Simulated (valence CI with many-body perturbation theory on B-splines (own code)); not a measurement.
Results of a calculation; reference values are marked as such.
A CI+MBPT run for At LXXX

Level of theory: relativistic CI+MBPT: four valence electrons over a frozen Dirac-Fock core [He], radial functions for each j: 6 s, 6 p, 5 d, 3 f, 1 g, with the one-electron correlation potential Σ1 (screened to all orders), the two-electron term Σ2, the three-electron term Σ3, Breit, model QED; selected single and double excitations, second order for the rest, scaled by the run's own slope (own B-spline code, finite nucleus).

Command, and the settings that its task file holds:

```sh
python run_cv.py task.json out
```

```
atom At  Z=85  mass_number=210  rms_radius_fm=5.5391
core [He]
valence 2s2 2p2
avg = 1
basis = S
breit = 1
cap = 10000
capref = 1200
cscale = 1
de = 0.0
dress = 0
eps = 2e-08
extrap = 1
h = 0.27
hh = 1
l2 = 3
lcore = 6
maxit = 60
n2 = 5
natural = 1
nlev = 21
nno = [3, 3, 3, 2, 1]
nroot = 26
nsp = [3, 3, 2, 1, 0]
pt2 = 1
qed = 1
rpa = 1
s1 = 2
s2 = 1
s3 = 1
screen = 1
tol = 2e-05
whole = 1
```

It took 4.8 s on 1 thread of Arm Neoverse V2 (shared host).

Log. The first blocks belong to the next ion, which gives the ionisation energy. Fields: 2J, parity (1 odd), roots, reference size, generating configurations, candidates as configurations/state functions, variational space P, stored matrix elements, Davidson steps; e2 is the range of second-order energies in hartree. The first line gives the box (bohr), its intervals, the orbitals and the steps of their self-consistent field. Window is the range of levels sought, series limit the energy at which the first omitted orbital would enter, core excitation an estimate of the first excitation out of the core, left out the lowest levels not solved, and shifts from estimates the range by which levels moved from their first estimate, all in cm⁻¹.

```
rmax 0.7 intervals 51 orbitals 36 references ['2s2 2p2', '2s 2p3', '2p4'] scf 2 t 0.3
2J=1 par=1 roots 2 ref 40 generators 2 cand 653/925 P 546/813 nnz 0 it 0
2J=1 par=1 roots 2 ref 40 generators 2 cand 139/152 P 569/847 nnz 0 it 0
   second order: generators 2 cand 116/118 e2 -0.00000 -0.00000
reference levels 448, estimated 184, window 117231435 1/cm; series limit 160678897, core excitation 646495443
2J=0 par=0 roots 7 ref 28 generators 8 cand 1307/2028 P 2391/3494 nnz 8.9e+05 it 4
2J=0 par=0 roots 7 ref 28 generators 10 cand 799/1291 P 2481/3636 nnz 9.6e+05 it 4
   second order: generators 15 cand 1809/2895 e2 -0.00001 -0.00000
2J=2 par=0 roots 5 ref 58 generators 6 cand 2437/7206 P 1258/3577 nnz 1.2e+06 it 5
2J=2 par=0 roots 5 ref 58 generators 9 cand 2978/10030 P 2292/7026 nnz 4.2e+06 it 5
   second order: generators 14 cand 2787/11214 e2 -0.00001 -0.00000
2J=4 par=0 roots 5 ref 64 generators 5 cand 1639/6197 P 1171/3589 nnz 1.4e+06 it 4
2J=4 par=0 roots 5 ref 64 generators 7 cand 2092/10021 P 2062/7060 nnz 5e+06 it 5
   second order: generators 10 cand 2503/12940 e2 -0.00003 -0.00000
2J=4 par=1 roots 5 ref 67 generators 4 cand 1638/6135 P 1117/3591 nnz 1.4e+06 it 4
2J=4 par=1 roots 5 ref 67 generators 5 cand 1633/7279 P 1939/6880 nnz 5e+06 it 5
   second order: generators 7 cand 1933/8631 e2 -0.00002 -0.00000
2J=2 par=1 roots 7 ref 62 generators 7 cand 2597/7838 P 1321/3586 nnz 1.3e+06 it 4
2J=2 par=1 roots 7 ref 62 generators 10 cand 2965/10065 P 2448/7317 nnz 4.5e+06 it 5
   second order: generators 13 cand 2060/7768 e2 -0.00002 -0.00000
2J=6 par=1 roots 2 ref 47 generators 2 cand 1424/6445 P 1113/3563 nnz 1.3e+06 it 4
2J=6 par=1 roots 2 ref 47 generators 3 cand 1446/8193 P 1811/6692 nnz 4.7e+06 it 5
   second order: generators 5 cand 1906/12272 e2 -0.00001 -0.00000
2J=0 par=1 roots 4 ref 24 generators 4 cand 968/1294 P 2229/3349 nnz 8.4e+05 it 4
2J=0 par=1 roots 4 ref 24 generators 7 cand 913/1372 P 2306/3464 nnz 8.9e+05 it 4
   second order: generators 10 cand 1467/2389 e2 -0.00001 -0.00000
left out: unestimated 171657446, estimated 127140111, shifts from estimates 0 to 133
operators 0.1
```

The Davidson iterations converged. The settings are bad on purpose, so the numbers may not be properties of the ion.

The last digits are not significant, and no measured levels were compared; by estimate large intervals hold to a few tenths of a per cent, small ones and those within an open d or f shell to about a per cent.

```yaml
Valence_energy: -3878.527 hartree
Ionisation_energy: "25581 eV (NIST: 25580 ± 140 eV (theoretical))"
Reference_configurations_for_the_orbitals: 2s2 2p2, 2s 2p3, 2p4
Radial_orbitals: 36
Box_radius: 0.7296 bohr
Largest_variational_space: 7317
Lowest_levels: (2s^2 2p1/2^2) J=0 0.0, (2s^2 2p1/2 2p3/2) J=1 2713.5, (2s^2 2p1/2 2p3/2) J=2 2731.2, (2s 2p1/2^2 2p3/2) J=2 3096.5, (2s 2p1/2^2 2p3/2) J=1 3203.0, (2s^2 2p3/2^2) J=2 5481.4, (2s^2 2p3/2^2) J=0 5558.7, (2s 2p1/2 2p3/2^2) J=2 [a] 5777.3, (2s 2p1/2 2p3/2^2) J=3 5823.8, (2s 2p1/2 2p3/2^2) J=0 5906.5, (2s 2p1/2 2p3/2^2) J=1 [a] 5933.7, (2s 2p1/2 2p3/2^2) J=2 [b] 5940.7, (2s 2p1/2 2p3/2^2) J=1 [b] 5946.6, (2p1/2^2 2p3/2^2) J=2 6345.5 eV
```

Levels are named by their leading jj configuration (3d3/2^4 stands for four electrons in 3d with j = 3/2), which in mixed levels can hold well under half, so a name can repeat and another be missing. Letters in brackets count levels of one name in rising energy.
